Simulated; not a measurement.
Reactions of Cl2F2GeH2SSi (`F[Si](F)(Cl)[S][GeH2][Cl]`).

Gas-phase electronic energies from the program, PBE0-D4/def2-TZVP geometries. CCSD(T)/CBS is the MP2 limit (def2-TZVPP, def2-QZVPP) plus CCSD(T) − MP2 in def2-TZVPP, frozen cores. This one scheme is used for every species. DFT in def2-TZVPP. For Ge, Se outer-core shells are correlated without core-valence functions, which leaves a few kJ/mol of doubt a bond. Scalar relativity is left out up to krypton. One conformer a species, not always the lowest.

| reaction | r2SCAN-D4 (eV) | CCSD(T)/CBS(def2) (eV) |
| --- | --- | --- |
| `F[Si](F)(Cl)[S][GeH2][Cl]` + `O[SiH2]F` → `F[SiH2][O][GeH2][Cl]` + `F[Si](F)(S)Cl` | 0.08 | 0.06 |
| `F[Si](F)(Cl)[S][GeH2][Cl]` → `[Cl][GeH]` + `F[Si](F)(S)Cl` | 1.84 | 1.72 |
| `F[Si](F)(Cl)[S][GeH2][Cl]` + H₂ → `[Cl][GeH3]` + `F[Si](F)(S)Cl` | 0.40 | 0.38 |
| `F[Si](F)(Cl)[S][GeH2][Cl]` + `S[SiH2]Cl` → `Cl[SiH2][S][GeH2][Cl]` + `F[Si](F)(S)Cl` | -0.02 | -0.04 |
| `F[Si](F)(Cl)[S][GeH2][Cl]` + `N=CS` → `S/C=[N]/[GeH2][Cl]` + `F[Si](F)(S)Cl` | 0.44 | 0.42 |
| `F[Si](F)(Cl)[S][GeH2][Cl]` + H₂Se → `[Cl][GeH2][SeH]` + `F[Si](F)(S)Cl` | 0.00 | -0.01 |
| `F[Si](F)(Cl)[S][GeH2][Cl]` + silanol → `F[Si](F)(Cl)O[SiH3]` + `[SH][GeH2][Cl]` | -0.70 | -0.75 |

Largest T1 diagnostic: 0.014, for `N=CS`.

Wall times of runs on species here (2 to 9 atoms): PBE0-D4/def2-TZVPP single point (16 runs), 0.05 to 15 s each on 2 to 4 threads, plus one NVIDIA H100 GPU for 2 of the runs; PBE0-D4/def2-TZVP vibrational analysis (13 runs), 0.15 s to 2.8 min each on 2 to 4 threads. They ran on various AMD EPYC, Arm Neoverse and Intel Xeon processors (where recorded). Some hosts and some GPUs were shared, and the program was a development build.
